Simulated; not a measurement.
Program: an electronic-structure code.

The input (input.yaml):

```yaml
crystal:
  periodic: [false, false, false]
  atoms:
    - { symbol: Si, position_ang: [0.032501, 0.159801, -0.821598] }
    - { symbol: Br, position_ang: [1.848429, 1.424915, -1.308098] }
    - { symbol: "N", position_ang: [0.291983, -1.537647, -0.900242] }
    - { symbol: H, position_ang: [0.396052, -1.990404, -1.802631] }
    - { symbol: H, position_ang: [-0.973803, 0.509642, -1.862462] }
    - { symbol: Si, position_ang: [-0.537414, 0.760674, 1.365259] }
    - { symbol: H, position_ang: [0.872264, -1.988795, -0.201483] }
    - { symbol: H, position_ang: [-0.688452, 2.242863, 1.463576] }
    - { symbol: H, position_ang: [0.567709, 0.316984, 2.271478] }
    - { symbol: H, position_ang: [-1.809268, 0.101767, 1.7963] }
basis:
  gaussian: { orbitals: def2-SVP }
hamiltonian:
  xc: pbe0
  dispersion: d4
neb:
  order_check: false
  images: 2
  f_tol: 0.05
  max_iterations: 8
  climbing: false
  final_atoms:
    - { symbol: Si, position_ang: [0.02629677, 0.16230638, -0.8248167] }
    - { symbol: Br, position_ang: [1.81899175, 1.44411804, -1.34605398] }
    - { symbol: "N", position_ang: [0.30847198, -1.53280325, -0.88640275] }
    - { symbol: H, position_ang: [0.91064769, -1.96763083, -0.19558512] }
    - { symbol: H, position_ang: [-0.99852563, 0.48167181, -1.857239] }
    - { symbol: Si, position_ang: [-0.53625311, 0.76178496, 1.3643185] }
    - { symbol: H, position_ang: [0.39763021, -1.99713539, -1.78423427] }
    - { symbol: H, position_ang: [-0.6320163, 2.24657466, 1.48823422] }
    - { symbol: H, position_ang: [0.54106826, 0.25807543, 2.27270844] }
    - { symbol: H, position_ang: [-1.83631062, 0.14283819, 1.76916964] }
  initial_path:
    images:
      - { positions_ang: [[0.032501, 0.159801, -0.821598], [1.848429, 1.424915, -1.308098], [0.291983, -1.537647, -0.900242], [0.396052, -1.990404, -1.802631], [-0.973803, 0.509642, -1.862462], [-0.537414, 0.760674, 1.365259], [0.872264, -1.988795, -0.201483], [-0.688452, 2.242863, 1.463576], [0.567709, 0.316984, 2.271478], [-1.809268, 0.101767, 1.7963]] }
      - { positions_ang: [[-0.22145568, -0.01696448, -0.69633724], [1.90883483, 1.0649175, -1.55025807], [0.43387932, -1.54283032, -0.83523854], [1.1824899, -1.37178932, -1.55495057], [-1.14510673, 0.43455825, -1.75266669], [-0.57484346, 0.80115218, 1.4365371], [0.40879605, -2.30274649, -0.77757308], [-0.66492479, 2.27022277, 1.422046], [0.51387714, 0.40608312, 2.34760294], [-1.84154558, 0.25719679, 1.96093715]] }
      - { positions_ang: [[-0.22352375, -0.01612936, -0.69741014], [1.89902241, 1.07131852, -1.56291006], [0.43937565, -1.54121574, -0.83062546], [1.35402179, -1.36419826, -1.01926861], [-1.15334761, 0.42523485, -1.75092569], [-0.57445649, 0.8015225, 1.4362236], [0.25058479, -2.30552662, -1.30515684], [-0.64611289, 2.27145999, 1.4302654], [0.50499689, 0.38644692, 2.34801309], [-1.85055979, 0.27088718, 1.9518937]] }
      - { positions_ang: [[0.02629677, 0.16230638, -0.8248167], [1.81899175, 1.44411804, -1.34605398], [0.30847198, -1.53280325, -0.88640275], [0.91064769, -1.96763083, -0.19558512], [-0.99852563, 0.48167181, -1.857239], [-0.53625311, 0.76178496, 1.3643185], [0.39763021, -1.99713539, -1.78423427], [-0.6320163, 2.24657466, 1.48823422], [0.54106826, 0.25807543, 2.27270844], [-1.83631062, 0.14283819, 1.76916964]] }
  n_images: 5
```

Command:

```bash
$ dft run input.yaml --threads 2 --pin off --max-ram 3072MiB --backend cpu --events-out ev --progress --plain --runs-dir out
```

Task: What does the program answer?

Result: The program refused the input.

```
Error: YAML parse error: error: line 42 column 3: unknown field `n_images`, expected one of images, spring, climbing, order_check, relax_end_points, f_tol, exx_force_gate, max_iterations, max_displacement, density_extrapolation, optimiser, initial_path, freeze_fraction, magnetization_jump, magnetization_bend, levels_near_fermi, parallel_images, constraints, final_atoms
  --> <input>:42:3
   |
40 |       - { positions_ang: [[-0.22352375, -0.01612936, -0.69741014], …
41 |       - { positions_ang: [[0.02629677, 0.16230638, -0.8248167], [1.…
42 |   n_images: 5
   |   ^ unknown field `n_images`, expected one of images, spring, climbing, order_check, relax_end_points, f_tol, exx_force_gate, max_iterations, max_displacement, density_extrapolation, optimiser, initial_path, freeze_fraction, magnetization_jump, magnetization_bend, levels_near_fermi, parallel_images, constraints, final_atoms
```

Cost: the PBE0-D4/def2-SVP path search behind this (10 atoms in its input) lasted 0.02 s of wall time on 2 threads of Intel Xeon 6975P-C (Granite Rapids). The host was shared, so the time is rough. The program was a development build.
